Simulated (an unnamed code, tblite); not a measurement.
Cost and result up the ladder for cis-Ru(CN)2(CO)4 (RuC6N2O4) (13 atoms). Charge 0, multiplicity 1. Geometry: PBE-D4/def2-SVP.

```xyz
13

Ru    0.013    0.138   -0.087
C    -1.168   -1.544   -0.149
N    -1.859   -2.493   -0.212
C     1.199    1.690    0.076
O     1.906    2.589    0.193
C     0.961   -0.670    1.549
N     1.523   -1.105    2.485
C    -0.966    0.802   -1.651
O    -1.555    1.168   -2.567
C    -1.298    0.808    1.211
O    -2.060    1.131    2.001
C     1.287   -0.919   -1.141
O     2.017   -1.594   -1.709
```

The unnamed code on 2 threads of AMD EPYC 7R13 on a shared host and a share (18 GiB) of an NVIDIA H100 80GB HBM3; xTB runs through tblite. Times are rough, summed over both states, and most runs start from the orbitals of an earlier one. RPA@PBE/def2-TZVP serves as the yardstick here, not as an exact answer. The other state is a triplet at its own geometry.

In the def2 sets Ru takes a core potential; there is no spin–orbit coupling. The xTB rows come from tblite. Correlated methods freeze 12 core orbitals; core or outer-core shells of Ru are correlated, in sets that lack core-valence functions. Single mean-field runs in def2-TZVP are fitted with def2-universal-jkfit. The name describes the singlet; other states may take another shape.

Run but left out: HF/STO-3G, HF/def2-SVP, HF/def2-TZVP, MP2/def2-SVP, MP2/def2-TZVP (triplet: ⟨S²⟩ 2.31 to 2.70, where a pure state has 2.00).

Correlated methods converge slowly with the basis.

xTB has no spin-polarisation term.

```csv
level,functions,wall time,triplet − singlet (eV),difference from RPA@PBE/def2-TZVP (eV),remarks
GFN1-xTB,57,–,3.10,-0.23,–
GFN2-xTB,57,–,3.21,-0.12,–
BLYP-D4/def2-TZVP,412,6.7 s,2.80,-0.53,–
PBE-D4/def2-TZVP,412,6.9 s,3.03,-0.29,–
revPBE-D4/def2-TZVP,412,7.2 s,2.90,-0.43,–
PBE0-D4/def2-TZVP (with forces),412,8 s,3.30,-0.03,–
r2SCAN-D4/def2-TZVP,412,9.6 s,3.12,-0.21,–
CAM-B3LYP-D4/def2-TZVP (with forces),412,10 s,3.33,0.00,–
RPA@PBE/def2-TZVP,412,14 s,3.33,0.00,test for broken spin undecided (singlet)
```
